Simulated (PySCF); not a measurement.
**Computed structure and properties of Dy(Cp)2H**

System: Dy(Cp)2H (singlet in the valence; each metal's 4f electrons, 9 of them, lie in its core potential, out of spins and levels); start: template (C2). Method: PySCF 2.14.0, RKS TPSS, Dy lcecp-1-SVP with ECP55, C def2-SVP, H def2-SVP; non-relativistic Hamiltonian with scalar-relativistic core potentials where named; density fitting; no spin-orbit coupling.

Input of the relaxation:

```python
mol = gto.M(atom='''
Dy    -0.00000     0.00000    -0.44621
C      2.54830    -0.31320    -0.46061
C      2.31710     1.01480    -0.00631
C      1.67270     0.94030     1.25959
C      1.50570    -0.43360     1.58769
C      2.04690    -1.20830     0.52449
H      3.07040    -0.59530    -1.37631
H      2.63090     1.92890    -0.51271
H      1.40610     1.78740     1.89359
H      1.08870    -0.82420     2.51729
H      2.11730    -2.29680     0.49639
C     -2.54830     0.31320    -0.46061
C     -2.31710    -1.01480    -0.00631
C     -1.67270    -0.94030     1.25959
C     -1.50570     0.43360     1.58769
C     -2.04690     1.20830     0.52449
H     -3.07040     0.59530    -1.37631
H     -2.63090    -1.92890    -0.51271
H     -1.40610    -1.78740     1.89359
H     -1.08870     0.82420     2.51729
H     -2.11730     2.29680     0.49639
H     -0.00000     0.00000    -2.63371''',
    basis={'Dy': 'lcecp-1-SVP', 'C': 'def2-SVP', 'H': 'def2-SVP'},
    ecp={'Dy': 'lcecp-1-SVP'},
    charge=0, spin=0)
mf = dft.RKS(mol, xc='TPSS')
mf.grids.atom_grid = (50, 194)  # f atoms: unpruned, at least (60, 302)
mf = mf.density_fit()  # fitting sets: Dy AutoAux, C def2-universal-JKFIT, H def2-universal-JKFIT
mf.conv_tol = 1e-08; mf.max_cycle = 55
mf.kernel(dm0)  # dm0: converged density of the start geometry
# quasi-Newton relaxation in Cartesian coordinates to a largest gradient under 0.00045 Eh/bohr, steps kept in the point group
```

Run from Python with OMP_NUM_THREADS=4; the lines above give its settings. Where DIIS fails, smearing, a level shift and second-order steps follow.
It took 5.7 min on 4 threads of Arm Neoverse V2, on a shared host, from the converged density of the start.

Course of the relaxation:

| step | energy above end (eV) | largest force component within the symmetry (eV/Å) |
| --- | --- | --- |
| 0 | 0.3662 | 1.817 |
| 1 | 0.2415 | 1.308 |
| 2 | 0.1029 | 0.131 |
| 3 | 0.0787 | 0.259 |
| 4 | 0.0584 | 0.476 |
| 5 | 0.0463 | 0.484 |
| 6 | 0.0414 | 0.405 |
| 7 | 0.0360 | 0.290 |
| 12 | 0.0007 | 0.044 |
| 13 | 0.0005 | 0.025 |
| 14 | 0.0003 | 0.015 |
| 15 | 0.0002 | 0.013 |
| 16 | 0.0001 | 0.011 |
| 17 | 0.0000 | 0.008 |
(The steps between are left out.)

Relaxed geometry (C2):

```xyz
22

Dy    0.0000    0.0000   -0.2547
C     2.6443   -0.2928   -0.5503
C     2.4645    1.0205   -0.0314
C     1.9769    0.9102    1.3053
C     1.8566   -0.4763    1.6151
C     2.2642   -1.2184    0.4675
H     3.0150   -0.5430   -1.5461
H     2.6833    1.9509   -0.5633
H     1.7743    1.7396    1.9885
H     1.5392   -0.8946    2.5737
H     2.3176   -2.3089    0.3946
C    -2.6443    0.2928   -0.5503
C    -2.4645   -1.0205   -0.0314
C    -1.9769   -0.9102    1.3053
C    -1.8566    0.4763    1.6151
C    -2.2642    1.2184    0.4675
H    -3.0150    0.5430   -1.5461
H    -2.6833   -1.9509   -0.5633
H    -1.7743   -1.7396    1.9885
H    -1.5392    0.8946    2.5737
H    -2.3176    2.3089    0.3946
H     0.0000    0.0000   -2.2862
```

```json
{"contact": "Dy1–C6 (Cp)", "Å": "2.671"}
{"contact": "Dy1–C16 (Cp)", "Å": "2.671"}
{"contact": "Dy1–H22 (H)", "Å": "2.031"}
```

On the finer grid (75, 302):

```yaml
HOMO: -5.24 eV
LUMO: -2.01 eV
Dipole_about_the_centre_of_mass: 2.36 D
Set_of_Mulliken_populations_of_Dy1_outside_the_core_potential: s 2.48, p 6.46, d 1.35, f 0.03
D3_BJ_dispersion_energy_not_in_the_energies: -0.853 eV
```

```tsv
atom	Mulliken (e)	Löwdin (e)	spin (e)
Dy1	0.67	0.28	0.00
C2	-0.03	-0.04	0.00
C3	-0.09	-0.05	0.00
C4	-0.10	-0.06	0.00
C5	-0.06	-0.05	0.00
C6	-0.12	-0.07	0.00
H7	0.04	0.05	0.00
H8	0.04	0.05	0.00
H9	0.03	0.04	0.00
H10	0.03	0.04	0.00
H11	0.04	0.05	0.00
C12	-0.03	-0.04	0.00
C13	-0.09	-0.05	0.00
C14	-0.10	-0.06	0.00
C15	-0.06	-0.05	0.00
C16	-0.12	-0.07	0.00
H17	0.04	0.05	0.00
H18	0.04	0.05	0.00
H19	0.03	0.04	0.00
H20	0.03	0.04	0.00
H21	0.04	0.05	0.00
H22	-0.25	-0.20	0.00
```

The 4f levels lie in the core potential and are missing. Their spin isn't counted.

No frequency check is given for this geometry.

Taking off one Cp (charge -1, singlet; the rest: singlet) in vacuum, both parts rigid, costs 8.46 eV; the small basis without counterpoise inflates it. Most of it is the attraction of opposite charges; other ways to part are cheaper, and one spin state was tried for the rest.

Rigid scan of Cp along the line from its metal:

```csv
distance to the ring centre (Å),energy (eV)
2.10,0.708
2.20,0.280
2.30,0.062
2.40,0.000
2.50,0.049
2.60,0.176
2.80,0.569
3.10,1.294
3.50,2.236
4.00,3.193
```

Taking off one H (charge -1, singlet; the rest: singlet) in vacuum, both parts rigid, costs 8.40 eV; the small basis without counterpoise inflates it. Most of it is the attraction of opposite charges; other ways to part are cheaper, and one spin state was tried for the rest.

Rigid scan of H along the line from its metal:

```tsv
distance to H22 (Å)	energy (eV)
1.73	0.467
1.83	0.185
1.93	0.041
2.03	0.000
2.13	0.033
2.23	0.119
2.43	0.387
2.73	0.892
3.13	1.570
3.63	2.296
```

One start shape was tried, so this needn't be the lowest isomer.

An lcecp potential fixes the number of 4f electrons, so in runs with it no electron can move into or out of that shell.
